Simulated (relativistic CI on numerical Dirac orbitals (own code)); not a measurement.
**Forbidden lines of Rf LVI**

Computed by Dirac-Coulomb-Breit CI, KLI orbitals optimised for each configuration, a model potential for QED, unscaled Slater integrals (own radial code, finite nucleus).

Configuration list (outside the closed core [Ar] 3d10): 4s2 4p6 4d10 4f3, 4s2 4p6 4d9 4f4, 4s2 4p5 4d10 4f4, 4s2 4p6 4d10 4f2 5s, 4s2 4p6 4d10 4f2 5p, 4s2 4p4 4d10 4f5, 4s2 4p6 4d10 4f 5s2, 4s 4p6 4d10 4f4, 4s2 4p6 4d9 4f3 5s, 4s2 4p6 4d10 4f 5s 5p, 4s2 4p6 4d10 4f2 5d, 4s2 4p6 4d9 4f2 5s2, 4s2 4p6 4d10 4f 5p2, 4s2 4p6 4d10 4f 5s 5d, 4s2 4p6 4d9 4f3 5p, 4s2 4p6 4d10 4f2 5f, 4p6 4d10 4f5, 4s2 4p6 4d10 4f2 5g, 4s2 4p6 4d10 4f 5p 5d, 4s2 4p6 4d10 4f2 6s, 4s2 4p5 4d10 4f3 5s, 4s2 4p5 4d10 4f2 5s2, 4s2 4p6 4d10 4f 5d2, 4s2 4p6 4d10 4f2 6p, 4s2 4p6 4d10 4f2 6d, 4s2 4p6 4d10 4f2 6g, 4s 4p6 4d10 4f2 5s2, 4s2 4p6 4d10 4f2 7s, 4p6 4d10 4f4 5s. Levels of other configurations are missing.

| λ vac (nm) | Lower | Upper | Type | A (s⁻¹) | gf | Branching (%) |
| --- | --- | --- | --- | --- | --- | --- |
| 32.637 | 4s2 4p6 4d10 4f3 2I°_11/2 [15] | 4s2 4p6 4d10 4f3 2G°_9/2 [33] | M1 | 7.25e+04 | 1.16e-05 | 43.8 |
| 32.888 | 4s2 4p6 4d10 4f3 2H°_9/2 [16] | 4s2 4p6 4d10 4f3 2F°_7/2 [34] | M1 | 1.17e+05 | 1.52e-05 | 66.0 |
| 33.254 | 4s2 4p6 4d10 4f3 4I°_11/2 [4] | 4s2 4p6 4d10 4f3 2H°_11/2 [21] | M1 | 5.32e+04 | 1.06e-05 | 23.0 |
| 33.699 | 4s2 4p6 4d10 4f3 2K°_13/2 [6] | 4s2 4p6 4d10 4f3 2I°_13/2 [28] | M1 | 5.58e+04 | 1.33e-05 | 41.5 |
| 34.326 | 4s2 4p6 4d10 4f3 4I°_9/2 [1] | 4s2 4p6 4d10 4f3 2G°_7/2 [9] | M1 | 4.46e+04 | 6.31e-06 | 91.8 |
| 34.543 | 4s2 4p6 4d10 4f3 4I°_11/2 [4] | 4s2 4p6 4d10 4f3 2H°_9/2 [19] | M1 | 4.36e+04 | 7.79e-06 | 10.7 |
| 35.016 | 4s2 4p6 4d10 4f3 4D°_5/2 [12] | 4s2 4p6 4d10 4f3 4D°_7/2 [32] | M1 | 1.87e+05 | 2.75e-05 | 71.3 |
| 36.671 | 4s2 4p6 4d10 4f3 2D°_3/2 [2] | 4s2 4p6 4d10 4f3 4D°_5/2 [12] | M1 | 8.07e+04 | 9.76e-06 | 41.1 |
| 36.961 | 4s2 4p6 4d10 4f3 2L°_15/2 [10] | 4s2 4p6 4d10 4f3 2L°_17/2 [29] | M1 | 1.21e+05 | 4.47e-05 | 98.4 |
| 37.954 | 4s2 4p6 4d10 4f3 4D°_5/2 [12] | 4s2 4p6 4d10 4f3 2F°_5/2 [31] | M1 | 2.07e+05 | 2.68e-05 | 39.3 |
| 38.141 | 4s2 4p6 4d10 4f3 2G°_9/2 [5] | 4s2 4p6 4d10 4f3 2H°_11/2 [21] | M1 | 1.49e+05 | 3.89e-05 | 64.1 |
| 38.692 | 4s2 4p6 4d10 4f3 4I°_9/2 [1] | 4s2 4p6 4d10 4f3 2G°_9/2 [5] | M1 | 1.85e+05 | 4.15e-05 | 99.7 |
| 39.846 | 4s2 4p6 4d10 4f3 2G°_9/2 [5] | 4s2 4p6 4d10 4f3 2H°_9/2 [19] | M1 | 2.69e+05 | 6.41e-05 | 66.2 |
| 39.972 | 4s2 4p6 4d10 4f3 4D°_1/2 [13] | 4s2 4p6 4d10 4f3 2D°_3/2 [30] | M1 | 2.00e+05 | 1.92e-05 | 46.6 |
| 39.998 | 4s2 4p6 4d10 4f3 4I°_11/2 [4] | 4s2 4p6 4d10 4f3 4I°_13/2 [17] | M1 | 4.44e+05 | 1.49e-04 | 91.2 |
| 41.123 | 4s2 4p6 4d10 4f3 4S°_3/2 [8] | 4s2 4p6 4d10 4f3 4S°_3/2 [23] | M1 | 3.02e+05 | 3.07e-05 | 80.6 |
| 42.394 | 4s2 4p6 4d10 4f3 4F°_5/2 [7] | 4s2 4p6 4d10 4f3 4F°_7/2 [22] | M1 | 2.23e+05 | 4.81e-05 | 64.6 |
| 42.864 | 4s2 4p6 4d10 4f3 2K°_13/2 [6] | 4s2 4p6 4d10 4f3 4I°_15/2 [20] | M1 | 1.19e+05 | 5.26e-05 | 54.1 |
| 42.956 | 4s2 4p6 4d10 4f3 2G°_7/2 [9] | 4s2 4p6 4d10 4f3 4F°_7/2 [22] | M1 | 8.26e+04 | 1.83e-05 | 23.9 |
| 43.021 | 4s2 4p6 4d10 4f3 4G°_7/2 [11] | 4s2 4p6 4d10 4f3 4G°_9/2 [25] | M1 | 2.46e+05 | 6.83e-05 | 70.7 |
| 43.279 | 4s2 4p6 4d10 4f3 2I°_11/2 [15] | 4s2 4p6 4d10 4f3 2I°_13/2 [28] | M1 | 5.53e+04 | 2.17e-05 | 41.2 |
| 44.303 | 4s2 4p6 4d10 4f3 2I°_11/2 [15] | 4s2 4p6 4d10 4f3 2I°_11/2 [26] | M1 | 1.27e+05 | 4.48e-05 | 63.7 |
| 44.654 | 4s2 4p6 4d10 4f3 4G°_5/2 [3] | 4s2 4p6 4d10 4f3 4D°_5/2 [12] | M1 | 1.15e+05 | 2.06e-05 | 58.4 |
| 45.472 | 4s2 4p6 4d10 4f3 4I°_9/2 [1] | 4s2 4p6 4d10 4f3 4I°_11/2 [4] | M1 | 3.06e+05 | 1.14e-04 | 100.0 |
| 45.852 | 4s2 4p6 4d10 4f3 2G°_7/2 [9] | 4s2 4p6 4d10 4f3 2H°_9/2 [19] | M1 | 8.94e+04 | 2.82e-05 | 22.0 |
| 46.468 | 4s2 4p6 4d10 4f3 2D°_3/2 [2] | 4s2 4p6 4d10 4f3 4S°_3/2 [8] | M1 | 1.48e+05 | 1.91e-05 | 94.4 |
| 47.138 | 4s2 4p6 4d10 4f3 2D°_3/2 [2] | 4s2 4p6 4d10 4f3 4F°_5/2 [7] | M1 | 1.52e+05 | 3.05e-05 | 91.4 |
| 49.508 | 4s2 4p6 4d10 4f3 4G°_5/2 [3] | 4s2 4p6 4d10 4f3 4G°_7/2 [11] | M1 | 1.99e+05 | 5.84e-05 | 97.3 |
| 50.322 | 4s2 4p6 4d10 4f3 2L°_15/2 [10] | 4s2 4p6 4d10 4f3 4I°_15/2 [20] | M1 | 1.00e+05 | 6.09e-05 | 45.5 |
| 54.135 | 4s2 4p6 4d10 4f3 2K°_13/2 [6] | 4s2 4p6 4d10 4f3 4I°_13/2 [17] | M1 | 4.23e+04 | 2.60e-05 | 8.7 |

Terms are leading LS components. Brackets give the number of a level in order of energy, since labels repeat. The list gives strong lines, with weight on those to low levels, among the lowest 400 of 9933 levels, so that lines to higher ones, which can be the strongest, are missing. Levels whose partners in the same complex of configurations lie outside the list can be far off, and so can their lines. Rates are taken at the computed energies, electric ones in the length gauge.

At this charge energies of transitions that change n are usually good to better than 1 %, and those within a shell (Δn = 0) to a few per cent.

LS names give the leading component of a level, which can be under half, so a name can repeat, a term be missing and a line seem to break the LS rules.

The calculation behind this took 17 s (wall time) on one thread (processor not recorded).
